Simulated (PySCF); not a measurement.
Mayer bond orders and bond lengths

Species: C₆H₁₀Cl₂OSi.
Numbering: `[O:1]=[C:2](/[CH:3]=[CH:4]\[CH:5]([Cl:6])[Cl:7])[CH2:8][CH2:9][SiH3:10]` (hydrogens: H11 on C3; H12 on C4; H13 on C5; H14, H15 on C8; H16, H17 on C9; H18, H19, H20 on Si10)

Structure used (GFN2-xTB), in Å, numbered top down from 1:
```
atom  x, y, z in Å
O1    -0.069    0.863   -0.011
C2    -0.120   -0.246   -0.501
C3    -1.385   -0.935   -0.827
C4    -2.589   -0.628   -0.340
C5    -2.873    0.475    0.610
Cl6   -4.035    1.598   -0.144
Cl7   -3.594   -0.220    2.090
C8     1.129   -1.010   -0.837
C9     2.329   -0.466   -0.077
Si10   2.452    1.445   -0.126
H11   -1.291   -1.778   -1.497
H12   -3.452   -1.219   -0.617
H13   -1.989    1.049    0.893
H14    0.970   -2.076   -0.650
H15    1.284   -0.888   -1.915
H16    3.234   -0.912   -0.488
H17    2.265   -0.793    0.961
H18    3.900    1.719   -0.173
H19    1.936    2.076    1.081
H20    1.894    1.957   -1.377
```

Bond orders from the PBE0/pcSseg-1 density (PySCF). Geometry: GFN2-xTB, one conformer, isolated molecule.

(1) Where do the orders between heavy atoms depart from those drawn in the SMILES?

(2) Give the Mayer order of every bond, beside its length.

Answers

(1) The largest departure is 0.143, at C3–C4 (drawn double, 1.857) and O1–C2 (drawn double, 1.858). Drawn single, order below 0.88: C9–Si10 (0.869).

(2) 
```json
{"bond": "O1–C2", "drawn as": "double", "length (Å)": "1.213", "Mayer order": "1.858"}
{"bond": "C2–C3", "drawn as": "single", "length (Å)": "1.477", "Mayer order": "1.003"}
{"bond": "C3–C4", "drawn as": "double", "length (Å)": "1.334", "Mayer order": "1.857"}
{"bond": "C4–C5", "drawn as": "single", "length (Å)": "1.483", "Mayer order": "0.943"}
{"bond": "C5–Cl6", "drawn as": "single", "length (Å)": "1.784", "Mayer order": "1.017"}
{"bond": "C5–Cl7", "drawn as": "single", "length (Å)": "1.787", "Mayer order": "1.007"}
{"bond": "C2–C8", "drawn as": "single", "length (Å)": "1.502", "Mayer order": "0.978"}
{"bond": "C8–C9", "drawn as": "single", "length (Å)": "1.521", "Mayer order": "1.052"}
{"bond": "C9–Si10", "drawn as": "single", "length (Å)": "1.915", "Mayer order": "0.869"}
{"bond": "C3–H11", "drawn as": "single", "length (Å)": "1.081", "Mayer order": "0.951"}
{"bond": "C4–H12", "drawn as": "single", "length (Å)": "1.083", "Mayer order": "0.936"}
{"bond": "C5–H13", "drawn as": "single", "length (Å)": "1.091", "Mayer order": "0.885"}
{"bond": "C8–H14", "drawn as": "single", "length (Å)": "1.094", "Mayer order": "0.935"}
{"bond": "C8–H15", "drawn as": "single", "length (Å)": "1.096", "Mayer order": "0.910"}
{"bond": "C9–H16", "drawn as": "single", "length (Å)": "1.089", "Mayer order": "0.950"}
{"bond": "C9–H17", "drawn as": "single", "length (Å)": "1.091", "Mayer order": "0.950"}
{"bond": "Si10–H18", "drawn as": "single", "length (Å)": "1.475", "Mayer order": "0.920"}
{"bond": "Si10–H19", "drawn as": "single", "length (Å)": "1.456", "Mayer order": "0.951"}
{"bond": "Si10–H20", "drawn as": "single", "length (Å)": "1.462", "Mayer order": "0.950"}
```

By pair of heavy elements: C–C: lowest C4–C5 (0.943, 1.483 Å), highest C3–C4 (1.857, 1.334 Å); in 4 of the 10 pairs the longer bond (by over 0.003 Å) has the higher order (by 0.02 or more). C–Cl: all 2 within 0.02 of one another (1.007 to 1.017).

Question: Sum the orders of all bonds at each heavy atom with more than one neighbour and set the sums beside the valence in the SMILES.

Answer: C2 3.839 (drawn 4), C3 3.811 (drawn 4), C4 3.736 (drawn 4), C5 3.852 (drawn 4), C8 3.875 (drawn 4), C9 3.821 (drawn 4), Si10 3.690 (drawn 4). Orders between atoms that aren't bonded are not in these sums.

Mayer orders depend on the basis set.

Time and hardware: the PBE0/pcSseg-1 NMR shielding run behind this (20 atoms in its input) needed 1.9 min (wall time) on one thread of Arm Neoverse N1, with a peak memory of 1.1 GiB. The host was shared, so the time is rough.
